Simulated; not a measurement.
Values are calculated unless marked as measured or tabulated.
Neutral iron, 26 electrons, occupied as [Ar] 3d4 4s2 5s2 (not the ground configuration). Code: a radial shooting solver on a logarithmic mesh with Libxc functionals. Model: scalar-relativistic Kohn-Sham, PBEsol, spin-unpolarised, spherical densities, finite nucleus; Fermi nuclear charge, rms radius 3.7377 fm.

Normalised radial functions P(r) = r R(r), r in bohr:

r,2s,2p
0.007239,0.4894,0.0271
0.01124,0.6744,0.0608
0.01745,0.8681,0.1333
0.0271,0.9917,0.2810
0.04208,0.8921,0.5567
0.06534,0.3743,1.0022
0.1014,-0.6171,1.5632
0.1575,-1.6851,1.9740
0.2426,-2.0130,1.8384
0.3767,-1.2989,1.0974
0.585,-0.3936,0.3435
0.9083,-0.0419,0.0418
1.41,-0.0010,0.0013
2.19,0.0000,0.0000
3.4,0.0000,0.0000
5.279,0.0000,0.0000
8.197,0.0000,0.0000
12.73,0.0000,0.0000
19.76,0.0000,0.0000

2s: eigenvalue -845.19 eV, 1 radial node at r = 0.0788 bohr, <r> = 0.267 bohr, 90 % of the charge inside 0.414 bohr. 2p: eigenvalue -724.21 eV, 0 radial nodes, <r> = 0.236 bohr, 90 % of the charge inside 0.386 bohr.

Time and hardware: the run behind this took 0.13 s (wall time) on one thread (processor not recorded).
